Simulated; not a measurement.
`[CH3][GeH2][GeH3]` + `OC(F)(F)F` → `FC(F)(F)[O][GeH3]` + `[CH3][GeH3]` at 700 K and 1 bar (cleavage of the Ge–Ge bond).

Computed with an electronic-structure code on PBE0-D4/def2-TZVP structures; ΔE is electronic, products minus reactants. CCSD(T)/CBS adds triple-zeta CCSD(T) − MP2 to the extrapolated MP2 energy (def2 sets, frozen cores). For Ge outer-core shells are correlated without core-valence functions, which leaves a few kJ/mol of doubt a bond. Scalar relativity is left out up to krypton. One conformer a species, not always the lowest.

```tsv
species	CCSD(T)/CBS energy (Eh)	H − E (kJ/mol)	S (J/(mol·K))
`[CH3][GeH2][GeH3]`	-4195.09161	278.6	476.7
`OC(F)(F)F`	-413.21409	127.1	364.8
`FC(F)(F)[O][GeH3]`	-2490.53861	188.8	476.9
`[CH3][GeH3]`	-2117.76728	208.6	348.2
```

H − E and S are ideal-gas, rigid-rotor, harmonic terms from PBE0-D4/def2-TZVP, for one conformer and one mirror image of each species. 1 Eh = 2625.50 kJ/mol, R = 8.31446 J/(mol·K).

**Question.** By hand: ΔE, ΔH, ΔS and ΔG.

**Answer.** ΔE = (-2490.53861) + (-2117.76728) − (-4195.09161) − (-413.21409) = -0.00019 Eh = -0.5 kJ/mol. Δ(H − E) = 188.8 + 208.6 − 278.6 − 127.1 = -8.3, so ΔH = -8.8 kJ/mol. ΔS = 476.9 + 348.2 − 476.7 − 364.8 = -16.4 J/(mol·K). ΔG = -8.8 − 700 × (-16.4)/1000 = 2.7 kJ/mol.

**Question.** By hand: the equilibrium constant, and the temperature at which ΔG would vanish if ΔH and ΔS stayed fixed.

**Answer.** log₁₀ K = −ΔG/(RT ln 10) = -0.2. ΔG = 0 at ΔH/ΔS = 537 K, though so small a ΔH makes that figure unsure.

TΔS isn't small against ΔH here. The sign of ΔG lies within the doubt. A doubt of 5 kJ/mol in ΔE shifts log₁₀ K by 0.4 here. Other conformers and mirror images would add mixing entropy, several J/(mol·K) or more a flexible species. Modes under 60 cm⁻¹, often nearly free rotors, make the harmonic entropy too high. These are equilibria of isolated gas molecules and say nothing of rates. Largest T1 diagnostic: 0.012 (customary marks: 0.02 for closed shells, 0.045 for open ones).

Wall-clock times of runs on species here (6 to 11 atoms): PBE0-D4/def2-TZVP relaxation (4 runs), 9.5 to 54 s each; PBE0-D4/def2-TZVP vibrational analysis (4 runs), 60 s to 3.1 min each. They ran on 2 to 4 threads of Arm Neoverse V1 (where recorded). Some hosts were shared with other jobs. The program was a development build.
